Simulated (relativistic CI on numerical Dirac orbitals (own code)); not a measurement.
**Es LXII: computed level list**

Calculated at this level of theory: Dirac-Coulomb-Breit CI, orbitals from a KLI potential per configuration, a model potential for QED, unscaled Slater integrals (own radial code, finite nucleus).

CI space (outside the closed core [Ar] 3d10): 4s2 4p6 4d2, 4s2 4p6 4d 4f, 4s2 4p5 4d3, 4s2 4p5 4d2 4f, 4s 4p6 4d3, 4s 4p6 4d2 4f, 4s2 4p6 4f 5s, 4s2 4p6 4d 5s, 4s2 4p6 4d 5p, 4s2 4p6 4f2, 4s2 4p5 4f3, 4s 4p6 4f3, 4s2 4p6 4f 5p, 4s2 4p5 4f2 5p, 4s 4p6 4f2 5p. Double excitations out of closed p, d and f shells are left out; levels of such configurations are missing from the list, as are those of other unlisted configurations, and high levels can miss mixing partners.

The lowest level is 4s2 4p6 4d2 3F_2, with 70 % of that term; Hund's rules for 4s2 4p6 4d2 give 3F with J = 2, in agreement.

| No. | Configuration | Term | J | E (eV) | % | Next component (%) | Landé g |
| --- | --- | --- | --- | --- | --- | --- | --- |
| 1 | 4s2 4p6 4d2 | 3F | 2 | 0.000 | 70 | 25 1D | 0.774 |
| 2 | 4s2 4p6 4d2 | 3P | 0 | 14.209 | 65 | 34 1S |  |
| 3 | 4s2 4p6 4d2 | 3F | 3 | 84.888 | 100 |  | 1.074 |
| 4 | 4s2 4p6 4d2 | 3P | 2 | 90.943 | 50 | 27 1D | 1.164 |
| 5 | 4s2 4p6 4d2 | 3P | 1 | 93.372 | 99 |  | 1.492 |
| 6 | 4s2 4p6 4d2 | 1G | 4 | 93.505 | 75 | 25 3F | 1.052 |
| 7 | 4s2 4p6 4d2 | 3F | 4 | 174.661 | 75 | 25 1G | 1.179 |
| 8 | 4s2 4p6 4d2 | 1D | 2 | 179.728 | 47 | 46 3P | 1.199 |
| 9 | 4s2 4p6 4d2 | 1S | 0 | 194.501 | 65 | 34 3P |  |
| 10 | 4p5 4d3(2D) | 3D° | 2 | 256.324 | 28 | 17 5F° | 1.084 |
| 11 | 4p5 4d3(4F) | 5D° | 1 | 260.696 | 24 | 23 3P° | 1.027 |
| 12 | 4p5 4d3(2D) | 3P° | 0 | 261.924 | 49 | 43 5D° |  |
| 13 | 4p5 4d3(2D) | 3F° | 3 | 263.776 | 26 | 18 3G° | 1.059 |
| 14 | 4p5 4d3(4F) | 5F° | 3 | 334.234 | 37 | 22 3D° | 1.266 |
| 15 | 4p5 4d3(4P) | 5S° | 2 | 338.291 | 26 | 23 3P° | 1.492 |
| 16 | 4p5 4d3(4F) | 5G° | 4 | 338.629 | 31 | 22 3F° | 1.183 |
| 17 | 4p5 4d3(4F) | 5D° | 2 | 342.239 | 38 | 33 3F° | 1.109 |
| 18 | 4p5 4d3(4F) | 5D° | 1 | 342.763 | 40 | 34 3D° | 1.005 |
| 19 | 4p5 4d3(2F) | 3G° | 5 | 344.307 | 33 | 33 3H° | 1.135 |
| 20 | 4p5 4d3(4F) | 5D° | 0 | 344.526 | 40 | 38 3P° |  |
| 21 | 4p5 4d3(4F) | 3G° | 3 | 344.911 | 43 | 21 3F° | 1.028 |
| 22 | 4p5 4d3(2G) | 3F° | 4 | 344.927 | 29 | 21 3H° | 1.073 |
| 23 | 4p5 4d3(2G) | 3H° | 6 | 345.037 | 42 | 26 3I° | 1.102 |
| 24 | 4p5 4d3(4F) | 3G° | 4 | 350.110 | 34 | 24 3F° | 1.090 |
| 25 | 4p5 4d3(4P) | 3D° | 2 | 351.036 | 33 | 24 5D° | 1.201 |
| 26 | 4p5 4d3(2P) | 3S° | 1 | 351.186 | 32 | 26 3P° | 1.611 |
| 27 | 4p5 4d3(4F) | 3G° | 3 | 352.411 | 27 | 23 3F° | 1.132 |
| 28 | 4p5 4d3(2G) | 1H° | 5 | 356.440 | 32 | 31 3G° | 1.065 |
| 29 | 4p5 4d3(2H) | 3G° | 3 | 359.817 | 43 | 23 4s2 4p6 4d 4f 3G° | 0.848 |
| 30 | 4p5 4d3(2D) | 3F° | 4 | 362.120 | 42 | 19 3G° | 1.194 |
| 31 | 4s2 4p5 4d3 | 3P° | 2 | 364.079 | 23 | 22 3F° | 1.114 |
| 32 | 4s2 4p5 4d3 | 3F° | 2 | 366.876 | 25 | 19 1D° | 0.943 |
| 33 | 4p5 4d3(2D) | 3D° | 3 | 372.019 | 45 | 16 3F° | 1.231 |
| 34 | 4p5 4d3(2F) | 3D° | 1 | 378.290 | 24 | 19 1P° | 0.935 |
| 35 | 4p5 4d3(4P) | 3D° | 1 | 378.929 | 44 | 17 5F° | 0.734 |
| 36 | 4s2 4p6 4d 4f | 3H° | 4 | 385.403 | 81 | 16 1G° | 0.834 |
| 37 | 4s2 4p6 4d 4f | 3F° | 2 | 406.184 | 37 | 20 4s2 4p5 4d3 3F° | 0.813 |
| 38 | 4s2 4p6 4d 4f | 3G° | 4 | 412.561 | 35 | 20 1G° | 1.084 |
| 39 | 4s2 4p6 4d 4f | 3F° | 3 | 415.653 | 38 | 23 3D° | 1.150 |
| 40 | 4s2 4p6 4d 4f | 3P° | 2 | 418.434 | 25 | 19 3D° | 1.382 |
| 41 | 4s2 4p6 4d 4f | 3H° | 5 | 418.932 | 41 | 18 1H° | 1.068 |
| 42 | 4p5 4d3(4F) | 5F° | 4 | 420.255 | 31 | 25 5D° | 1.256 |
| 43 | 4p5 4d3(4F) | 5G° | 5 | 424.904 | 39 | 18 5F° | 1.213 |
| 44 | 4p5 4d3(4F) | 3D° | 2 | 425.877 | 32 | 27 3F° | 1.120 |
| 45 | 4s2 4p6 4d 4f | 3G° | 3 | 426.106 | 46 | 18 4s2 4p5 4d3 3G° | 0.855 |

Energies count from the lowest computed level; ° marks odd parity. Percentages are summed over parent terms; the parents shown are those of the largest component, closed shells are left out there.

The mean weight of the leading LS term, summed over parents, in these 45 levels is 43 %, and that of the leading jj configuration (from the same eigenvectors) 91 %, so jj coupling describes them better and the LS labels are nominal.

At this charge energies of transitions that change n are usually good to better than 1 %, and those within a shell (Δn = 0) to a few per cent.

LS names give the leading component of a level, which can be under half, so a name can repeat, a term be missing and a line seem to break the LS rules.

Run time: the calculation behind this needed 1.1 s on one thread of Arm Neoverse V2. The host was shared with other jobs.
